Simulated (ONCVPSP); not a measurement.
## curium: ONCV pseudisation with PBE, scalar-relativistic reference atom.

Cm (Z = 96), optimised norm-conserving Vanderbilt (ONCV), made with ONCVPSP 4.0.1 (PBE, scalar-relativistic). Core [Xe] 4f14 5d10, reference 5f7 6s2 6p6 6d1 7s1 (charge +1). Waves: 6s+7s: rc 2.45 bohr, ncon 4, nbas 8, qcut 6.3 1/bohr, 2 projectors; 6p: rc 1.85 bohr, ncon 5, nbas 9, qcut 4 1/bohr, 1 projector; 6d: rc 3.40 bohr, ncon 4, nbas 9, qcut 4.4 1/bohr, 2 projectors, debl 1.7 Ha; 5f: rc 1.45 bohr, ncon 4, nbas 9, qcut 13.2 1/bohr, 2 projectors, debl 2.9 Ha. Local part: polynomial inside 1.20 bohr (lpopt 5, dvloc0 0 Ha). Core correction: Teter function, fcfact 4.25, rcfact 1.75.

All-electron outer shells of the reference configuration (PBE, scalar-relativistic, ld1.x):

```
shell  level (eV)  outermost node (bohr)  outermost maximum (bohr)
   5d     -127.46                   0.40                      0.73
   6s      -62.49                   0.72                      1.23
   6p      -32.38                   0.82                      1.49
   5f      -13.21                   0.40                      0.91
   7s       -9.89                   1.60                      3.11
   6d       -7.83                   0.98                      2.19
```

Does the generator finish with these settings?

Yes, a potential is produced and its reference levels are reproduced.

Estimate the cutoffs (Ha) at which the residual kinetic energy of the hardest occupied pseudo-wave falls to 1 and 0.1 mHa per electron.

64 Ha and 76 Ha.

Does the potential have ghost states?

Ghosts flagged at negative energy: s at -160.7 eV, p at -70.3 eV; GHOST(+) flagged for d at 97.2 eV. A true bound ghost makes a file unfit for plane-wave use.

Tests: 5f7 6s2 6p6 6d1 7s2; 5f7 6s2 6p6 6d1 7s0; 5f7 6s2 6p6 6d0 7s0; 5f6 6s2 6p6 6d2 7s2. Which has the largest error in its energy relative to the reference configuration, and how large is it?

5f7 6s2 6p6 6d0 7s0, with -93 meV (all-electron minus pseudo) on +31.57 eV.

The ONCVPSP run behind this needed 7.9 s of wall time on one thread (processor not recorded).
